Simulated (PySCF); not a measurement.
Identify the unknown among the candidates.

All candidates are CH13NSi4.

* 1H NMR: chemical shifts (computed TMS as zero) by class: 5.45 (1 H), 3.78 (1 H), 3.41 (1 H), 3.40 (3 H), 3.37 (3 H), 2.78 (3 H), -0.57 (1 H) ppm [GIAO PBE0/pcSseg-1]
* UV, strongest line: among the 8 lowest singlet transitions: S5 at 6.52 eV (190 nm, f = 0.077) [TDDFT wB97X-D/def2-SVPD]
* Rotational structure: rotational constants A, B, C: 1.587, 0.861, 0.589 GHz [GFN2-xTB]
* Dipole: 1.58 D [wB97X-D/def2-SVPD]
* 13C NMR: chemical shifts (computed TMS as zero) by class: 35.8 (1 C) ppm [GIAO PBE0/pcSseg-1]
* UV, first state: lowest singlet excitation: 5.24 eV (237 nm, f = 0.000) [TDDFT wB97X-D/def2-SVPD]

The electronic properties come from PySCF, for the isolated species, density fitting. Levels stand in brackets. One conformer (not necessarily the lowest) at the GFN2-xTB geometry, without solvent, vibrations or thermal averaging. GFN2-xTB frequencies show an imaginary mode (29i cm⁻¹), so this geometry is no minimum at that level. NMR values are class means; diastereotopic atoms form classes of their own.

Question: Which candidate is it?
A. `C[SiH2][SiH2]N([SiH3])[SiH3]`
B. `CN[Si@H]([SiH3])[SiH2][SiH3]`
C. `NC[SiH2][SiH]([SiH3])[SiH3]`
D. `CN[Si]([SiH3])([SiH3])[SiH3]`
E. `[SiH3]C[SiH2]N([SiH3])[SiH3]`

Answer: B. It is `CN[Si@H]([SiH3])[SiH2][SiH3]`. Numbering: `[CH3:1][NH:2][Si@H:3]([SiH3:4])[SiH2:5][SiH3:6]`. Its formula, CH13NSi4, gives 0 degrees of unsaturation, so no ring and no π bond. The one carbon: N-methyl carbon [C1] (35.8 ppm). Hydrogen classes from least to most shielded: 1 H on an SiH silicon, Si3 (5.45 ppm), 1 H on an SiH2 silicon, Si5 (3.78 ppm), 1 H on an SiH2 silicon, Si5 (3.41 ppm), 3 H on an SiH3 silicon, Si4 (3.40 ppm), 3 H on an SiH3 silicon, Si6 (3.37 ppm), 3 H on an N-methyl carbon, C1 (2.78 ppm), 1 H on a silicon-bound nitrogen, N2 (-0.57 ppm). The optimised geometry has point group C1 and is an asymmetric top.

The others, at the same levels:
- `NC[SiH2][SiH]([SiH3])[SiH3]` fails: its computed 13C shifts are 29.4 (1 C) ppm, 1H shifts are 4.26 (2 H), 3.61 (6 H), 3.15 (1 H), 2.51 (2 H), 0.72 (2 H) ppm and rotational constant A is 1.329 GHz (against 1.587 GHz).
- `CN[Si]([SiH3])([SiH3])[SiH3]` fails: its computed 1H shifts are 3.56 (9 H), 2.75 (3 H), -0.90 (1 H) ppm, rotational constant A is 1.157 GHz (against 1.587 GHz) and smallest rotational constant is 0.934 GHz (against 0.589 GHz).
- `[SiH3]C[SiH2]N([SiH3])[SiH3]` fails: its computed 13C shifts are -9.6 (1 C) ppm, 1H shifts are 4.94 (2 H), 4.79 (6 H), 4.00 (3 H), 0.39 (2 H) ppm and lowest singlet excitation is 6.31 eV (197 nm, f = 0.000) (against 5.24 eV).
- `C[SiH2][SiH2]N([SiH3])[SiH3]` fails: its computed 13C shifts are -9.3 (1 C) ppm, 1H shifts are 5.10 (2 H), 4.75 (6 H), 3.91 (2 H), 0.24 (3 H) ppm and rotational constant A is 1.805 GHz (against 1.587 GHz).

Each candidate is one conformer, not necessarily the lowest. Dipoles, sizes and rotational constants follow the conformer. The torsions of the flexible species, by atom-mapped SMILES:
- `[CH3:1][NH:2][Si@H:3]([SiH3:4])[SiH2:5][SiH3:6]`: C1–N2–Si3–Si4 177°, N2–Si3–Si5–Si6 168°
- `[NH2:1][CH2:2][SiH2:3][SiH:4]([SiH3:5])[SiH3:6]`: N1–C2–Si3–Si4 -39°, C2–Si3–Si4–Si5 -60°, H–N1–C2–Si3 170°, H–N1–C2–Si3 -72°
- `[CH3:1][NH:2][Si:3]([SiH3:4])([SiH3:5])[SiH3:6]`: C1–N2–Si3–Si4 60°
- `[SiH3:1][CH2:2][SiH2:3][N:4]([SiH3:5])[SiH3:6]`: Si1–C2–Si3–N4 -178°, C2–Si3–N4–Si5 -169°
- `[CH3:1][SiH2:2][SiH2:3][N:4]([SiH3:5])[SiH3:6]`: C1–Si2–Si3–N4 3°, Si2–Si3–N4–Si5 86°

Cost: 9 timed runs behind this (inputs of 19 atoms) took 27 s to 2.1 min of wall time each (median 62 s), on one thread of Arm Neoverse N1 (where recorded). Of these: PBE0/pcSseg-1 NMR shielding (5 runs), 27 to 62 s each; TDDFT wB97X-D/def2-SVPD (2 runs), 92 s to 2.1 min each. Each time covers all that its run computed. Some hosts were shared with other jobs, which can slow a run.
